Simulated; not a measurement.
Relaxation of Al(Me)Cl (ligands placed rigidly round Al1: linear, second arrangement). Method: B3LYP (VWN5)/def2-TZVP, unrestricted.

Input:
```yaml
crystal:
  periodic: [false, false, false]
  atoms:
    - { symbol: Al, position_ang: [0.0, 0.001, 1.2099] }
    - { symbol: C, position_ang: [0.0, 0.001, -0.8135] }
    - { symbol: H, position_ang: [-0.907, 0.4557, -1.2258] }
    - { symbol: H, position_ang: [0.0542, -1.015, -1.2155] }
    - { symbol: H, position_ang: [0.8527, 0.5562, -1.2132] }
    - { symbol: Cl, position_ang: [0.0, 0.001, 3.2581] }
basis:
  gaussian: { orbitals: def2-TZVP }
hamiltonian:
  xc: b3lyp5
magnetization:
  spin_polarized: true
  initial_magnetization: 1
relax:
  f_tol: 0.004
  max_steps: 150
  escape_saddle: false
```

Output:

```
[...]
the calculation of the forces begins
reference -20204.61181848 eV, -742.5057891515 hartree; 20, 19 occupied and 103, 104 virtual orbitals, 834 factors
relax step  16: F+E_penalty+E_count = -20204.61158296 eV  Δ(F+E_penalty+E_count) = -4.059e-4 eV  max|allowed force component| = 3.549e-2 eV/Å  Δτ_max = 0.0226 Å  (33 SCF iters, accepted)
these checks for a lower state are left out or cut short: starts, cluster_reference, orbital_swaps, neighbouring_geometries, increment
integrals: 0.04 GiB planned
834 factors; their error is unknown
mean field: 0.53 GiB planned
mean field -20204.59449086 eV, -742.5051523730 hartree, gradient 1.5e-5 eV, S^2 0.752549; 0 other end points of the search recorded, 0 dependent functions left out
the calculation of the forces begins
reference -20204.59472835 eV, -742.5051611005 hartree; 20, 19 occupied and 103, 104 virtual orbitals, 834 factors
relax step  17: F+E_penalty+E_count = -20204.59449086 eV  Δ(F+E_penalty+E_count) = +1.709e-2 eV  max|allowed force component| = 4.872e-1 eV/Å  Δτ_max = 0.1969 Å  (35 SCF iters, rejected (line search))
these checks for a lower state are left out or cut short: starts, cluster_reference, orbital_swaps, neighbouring_geometries, increment
integrals: 0.04 GiB planned
834 factors; their error is unknown
mean field: 0.53 GiB planned
mean field -20204.61277352 eV, -742.5058242485 hartree, gradient 1.2e-5 eV, S^2 0.752365; 0 other end points of the search recorded, 0 dependent functions left out
the calculation of the forces begins
reference -20204.61300920 eV, -742.5058329096 hartree; 20, 19 occupied and 103, 104 virtual orbitals, 834 factors
relax step  18: F+E_penalty+E_count = -20204.61277352 eV  Δ(F+E_penalty+E_count) = -1.191e-3 eV  max|allowed force component| = 2.040e-2 eV/Å  Δτ_max = 0.0501 Å  (32 SCF iters, accepted)
these checks for a lower state are left out or cut short: starts, cluster_reference, orbital_swaps, neighbouring_geometries, increment
integrals: 0.04 GiB planned
834 factors; their error is unknown
mean field: 0.53 GiB planned
mean field -20204.61372785 eV, -742.5058593193 hartree, gradient 1.9e-5 eV, S^2 0.752409; 0 other end points of the search recorded, 0 dependent functions left out
the calculation of the forces begins
reference -20204.61396443 eV, -742.5058680135 hartree; 20, 19 occupied and 103, 104 virtual orbitals, 834 factors
relax step  19: F+E_penalty+E_count = -20204.61372785 eV  Δ(F+E_penalty+E_count) = -9.543e-4 eV  max|allowed force component| = 1.053e-1 eV/Å  Δτ_max = 0.0976 Å  (31 SCF iters, accepted)
these checks for a lower state are left out or cut short: starts, cluster_reference, orbital_swaps, neighbouring_geometries, increment
integrals: 0.04 GiB planned
834 factors; their error is unknown
mean field: 0.53 GiB planned
mean field evaluation 160: about -20204.6141 eV, gradient 1.1e-3 eV
mean field -20204.61413326 eV, -742.5058742181 hartree, gradient 2.2e-5 eV, S^2 0.752423; 0 other end points of the search recorded, 0 dependent functions left out
the calculation of the forces begins
reference -20204.61436993 eV, -742.5058829154 hartree; 20, 19 occupied and 103, 104 virtual orbitals, 834 factors
relax step  20: F+E_penalty+E_count = -20204.61413326 eV  Δ(F+E_penalty+E_count) = -4.054e-4 eV  max|allowed force component| = 1.310e-1 eV/Å  Δτ_max = 0.0423 Å  (33 SCF iters, accepted)
these checks for a lower state are left out or cut short: starts, cluster_reference, orbital_swaps, neighbouring_geometries, increment
integrals: 0.04 GiB planned
834 factors; their error is unknown
mean field: 0.53 GiB planned
mean field -20204.61567520 eV, -742.5059308832 hartree, gradient 2.4e-5 eV, S^2 0.752361; 0 other end points of the search recorded, 0 dependent functions left out
the calculation of the forces begins
reference -20204.61591178 eV, -742.5059395772 hartree; 20, 19 occupied and 103, 104 virtual orbitals, 834 factors
relax step  21: F+E_penalty+E_count = -20204.61567520 eV  Δ(F+E_penalty+E_count) = -1.542e-3 eV  max|allowed force component| = 4.114e-2 eV/Å  Δτ_max = 0.0357 Å  (33 SCF iters, accepted)
these checks for a lower state are left out or cut short: starts, cluster_reference, orbital_swaps, neighbouring_geometries, increment
integrals: 0.04 GiB planned
834 factors; their error is unknown
mean field: 0.53 GiB planned
mean field -20204.61602464 eV, -742.5059437248 hartree, gradient 1.6e-5 eV, S^2 0.752380; 0 other end points of the search recorded, 0 dependent functions left out
the calculation of the forces begins
reference -20204.61626123 eV, -742.5059524192 hartree; 20, 19 occupied and 103, 104 virtual orbitals, 834 factors
relax step  22: F+E_penalty+E_count = -20204.61602464 eV  Δ(F+E_penalty+E_count) = -3.494e-4 eV  max|allowed force component| = 1.507e-2 eV/Å  Δτ_max = 0.0253 Å  (32 SCF iters, accepted)
these checks for a lower state are left out or cut short: starts, cluster_reference, orbital_swaps, neighbouring_geometries, increment
integrals: 0.04 GiB planned
834 factors; their error is unknown
mean field: 0.53 GiB planned
mean field -20204.61620800 eV, -742.5059504634 hartree, gradient 2.7e-5 eV, S^2 0.752392; 0 other end points of the search recorded, 0 dependent functions left out
the calculation of the forces begins
reference -20204.61644481 eV, -742.5059591659 hartree; 20, 19 occupied and 103, 104 virtual orbitals, 834 factors
relax step  23: F+E_penalty+E_count = -20204.61620800 eV  Δ(F+E_penalty+E_count) = -1.834e-4 eV  max|allowed force component| = 2.224e-2 eV/Å  Δτ_max = 0.0365 Å  (32 SCF iters, accepted)
these checks for a lower state are left out or cut short: starts, cluster_reference, orbital_swaps, neighbouring_geometries, increment
integrals: 0.04 GiB planned
834 factors; their error is unknown
mean field: 0.53 GiB planned
mean field -20204.61628994 eV, -742.5059534746 hartree, gradient 2.6e-5 eV, S^2 0.752387; 0 other end points of the search recorded, 0 dependent functions left out
the calculation of the forces begins
reference -20204.61652682 eV, -742.5059621797 hartree; 20, 19 occupied and 103, 104 virtual orbitals, 834 factors
relax step  24: F+E_penalty+E_count = -20204.61628994 eV  Δ(F+E_penalty+E_count) = -8.194e-5 eV  max|allowed force component| = 1.172e-2 eV/Å  Δτ_max = 0.0149 Å  (32 SCF iters, accepted)
these checks for a lower state are left out or cut short: starts, cluster_reference, orbital_swaps, neighbouring_geometries, increment
integrals: 0.04 GiB planned
834 factors; their error is unknown
mean field: 0.53 GiB planned
mean field evaluation 192: about -20204.5818 eV, gradient 1.3e-3 eV
mean field -20204.61631931 eV, -742.5059545537 hartree, gradient 2.5e-5 eV, S^2 0.752382; 0 other end points of the search recorded, 0 dependent functions left out
the calculation of the forces begins
reference -20204.61655615 eV, -742.5059632575 hartree; 20, 19 occupied and 103, 104 virtual orbitals, 834 factors
relax step  25: F+E_penalty+E_count = -20204.61631931 eV  Δ(F+E_penalty+E_count) = -2.936e-5 eV  max|allowed force component| = 1.016e-3 eV/Å  Δτ_max = 0.0090 Å  (32 SCF iters, accepted)
these checks for a lower state are left out or cut short: starts, cluster_reference, orbital_swaps, neighbouring_geometries, increment
integrals: 0.04 GiB planned
834 factors; their error is unknown
mean field: 0.53 GiB planned
mean field -20204.61632110 eV, -742.5059546195 hartree, gradient 6.2e-6 eV, S^2 0.752382; 0 other end points of the search recorded, 0 dependent functions left out
the calculation of the forces begins
reference -20204.61655791 eV, -742.5059633224 hartree; 20, 19 occupied and 103, 104 virtual orbitals, 834 factors
relax step  26: F+E_penalty+E_count = -20204.61632110 eV  Δ(F+E_penalty+E_count) = -1.791e-6 eV  max|allowed force component| = 4.158e-4 eV/Å  Δτ_max = 0.0041 Å  (27 SCF iters, accepted)
integrals: 0.04 GiB planned
834 factors; their error is unknown
mean field: 0.53 GiB planned
mean field -20204.61632110 eV, -742.5059546195 hartree, gradient 1.1e-5 eV, S^2 0.752382; 1 other end points of the search recorded, 0 dependent functions left out
the calculation of the forces begins
reference -20204.61655791 eV, -742.5059633224 hartree; 20, 19 occupied and 103, 104 virtual orbitals, 834 factors
Total energy: -20204.61655791 eV, -742.5059633224 hartree
Atom 0 at     0.771281     0.240659     1.127529 Å, force    -0.000323    -0.000091     0.000416 eV/Å
Atom 1 at     0.060725     0.044258    -0.706066 Å, force    -0.000169    -0.000249     0.000234 eV/Å
Atom 2 at    -0.832508     0.667429    -0.810068 Å, force    -0.000126     0.000246    -0.000058 eV/Å
Atom 3 at    -0.233139    -0.997748    -0.863938 Å, force     0.000157     0.000029    -0.000059 eV/Å
Atom 4 at     0.783807     0.329226    -1.470627 Å, force     0.000118    -0.000038    -0.000155 eV/Å
Atom 5 at    -0.550265    -0.283924     2.723170 Å, force     0.000344     0.000104    -0.000378 eV/Å
Dipole moment:     0.194433     0.081273    -0.363465 e Å
```

Vibrations at the relaxed geometry, end of the output:

```
mean field -20204.61629967 eV, -742.5059538322 hartree, gradient 2.2e-6 eV, S^2 0.752379; 0 other end points of the search recorded, 0 dependent functions left out
the calculation of the forces begins
reference -20204.61653904 eV, -742.5059626289 hartree; 20, 19 occupied and 103, 104 virtual orbitals, 834 factors
Total energy: -20204.61656257 eV, -742.5059634933 hartree
Atom 0 at     0.771281     0.240659     1.127529 Å, force    -0.000297    -0.000083     0.000448 eV/Å
Atom 1 at     0.060725     0.044258    -0.706066 Å, force    -0.000162    -0.000251     0.000191 eV/Å
Atom 2 at    -0.832508     0.667430    -0.810068 Å, force    -0.000132     0.000235    -0.000034 eV/Å
Atom 3 at    -0.233139    -0.997748    -0.863938 Å, force     0.000148     0.000041    -0.000034 eV/Å
Atom 4 at     0.783806     0.329226    -1.470627 Å, force     0.000105    -0.000045    -0.000139 eV/Å
Atom 5 at    -0.550265    -0.283925     2.723170 Å, force     0.000337     0.000103    -0.000432 eV/Å
Dipole moment:     0.194433     0.081273    -0.363466 e Å
Vibrations: 62.00 157.35 457.07 573.42 601.73 692.33 1188.06 1434.44 1446.13 3014.11 3086.50 3116.42 cm⁻¹, zero-point energy 0.981307 eV
```

Outcome: the intended bonds are there, in a shape that is bent, 116°; minimum. <S²> = 0.75. Bonds are judged by distance (1.2 times the sum of covalent radii, 1.32 for bridging hydrogen, 1.5 where pieces are held stiffly; atoms across a flat four-ring of two O, N, S or halogen bridges, and doubly bridged s-block atoms, are not joined).
